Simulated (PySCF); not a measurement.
Several molecules and their computed UV-vis stick spectra, shuffled. Method used: TDDFT PBE0/def2-SVPD, vertical, gas phase, core orbitals frozen in the response in PySCF 2.14.0, density-fitted response routines. Geometries: PBE0-D3(BJ)/def2-SVP; one conformer of each isolated species. Triplets are in the Tamm–Dancoff approximation. Relativistic effects are left out although some hold elements past zinc.

A. `CC#[N+][BH2-]N1C=CC=C1`
B. `C[O][Ga]([O]C)[O]C`
C. `[NH2][GeH2][SiH3]`
D. `[BH2][GeH2][B](F)F`
E. `CC[BH2-][NH3+]`

Lowest singlet levels (six at most, fewer where fewer were computed) with oscillator strengths:

1. 5.55 eV (f 0.000 summed over 2 states); 6.12 eV (f 0.044 summed over 2 states); 6.40 eV (f 0.037); 6.89 eV (f 0.000); 7.08 eV (f 0.254 summed over 2 states); 7.11 eV (f 0.001); T1 5.26 eV
2. 4.16 eV (f 0.015); 5.21 eV (f 0.003); 5.45 eV (f 0.059); 6.21 eV (f 0.004); 6.54 eV (f 0.073); 7.39 eV (f 0.024); T1 3.26 eV
3. 6.07 eV (f 0.004); 6.10 eV (f 0.006); 7.40 eV (f 0.014); 7.58 eV (f 0.008); 7.64 eV (f 0.010); 7.69 eV (f 0.031); T1 5.96 eV
4. 5.81 eV (f 0.008); 6.65 eV (f 0.030); 6.79 eV (f 0.018); 6.91 eV (f 0.030); 7.01 eV (f 0.045); 7.51 eV (f 0.005); T1 5.44 eV
5. 3.59 eV (f 0.000); 3.72 eV (f 0.005); 4.39 eV (f 0.041); 4.41 eV (f 0.002); 4.47 eV (f 0.000); 5.22 eV (f 0.002); T1 3.50 eV

Question: Match each spectrum to its molecule.

Answer: 1 = B, 2 = D, 3 = E, 4 = C, 5 = A.
- A: S1 at 3.59 eV, HOMO→LUMO (100%); Löwdin shares by element: HOMO carbon 84% or more (atoms not listed hold the other 16%); LUMO carbon 47% or more, nitrogen 34% or more, hydrogen 7% or more; HOMO -5.39 and LUMO -0.92 eV.
- B: S1 at 5.55 eV, HOMO-1/HOMO→LUMO (98%); Löwdin shares by element: HOMO (one of a set within 0.03 eV) oxygen 65%, carbon 11% or more (atoms not listed hold the other 24%); LUMO gallium 47%, oxygen 35% (atoms not listed hold the other 18%); HOMO -7.91 and LUMO -0.90 eV.
- C: S1 at 5.81 eV, HOMO→LUMO (97%); Löwdin shares by element: HOMO nitrogen 57%, hydrogen 16% or more, germanium 15%; LUMO germanium 32%, silicon 18%, nitrogen 11%, hydrogen 8% or more (atoms not listed hold the other 31%); HOMO -7.34 and LUMO -0.13 eV.
- D: S1 at 4.16 eV, HOMO→LUMO (90%); Löwdin shares by element: HOMO boron 44%, germanium 32%, hydrogen 5% or more (atoms not listed hold the other 19%); LUMO boron 52% or more, germanium 18%, hydrogen 16% or more; HOMO -8.39 and LUMO -2.68 eV.
- E: S1 at 6.07 eV, HOMO→LUMO (56%), HOMO-1→LUMO (43%); Löwdin shares by element: HOMO boron 30%, carbon 29% or more, hydrogen 22% or more (atoms not listed hold the other 20%); LUMO hydrogen 32% or more, boron 19%, nitrogen 16% (atoms not listed hold the other 33%); HOMO -7.38 and LUMO -0.20 eV.

A slash joins orbitals within 0.01 eV of each other, whose weights are summed (≥ marks a lower bound).

Time and hardware: 5 timed runs behind this (TDDFT PBE0/def2-SVPD; inputs of 9 to 18 atoms) took 39 s to 4.6 min of wall time each (median 81 s), on one thread of various AMD EPYC, Arm Neoverse and Intel Xeon processors (where recorded). Some hosts were shared with other jobs.
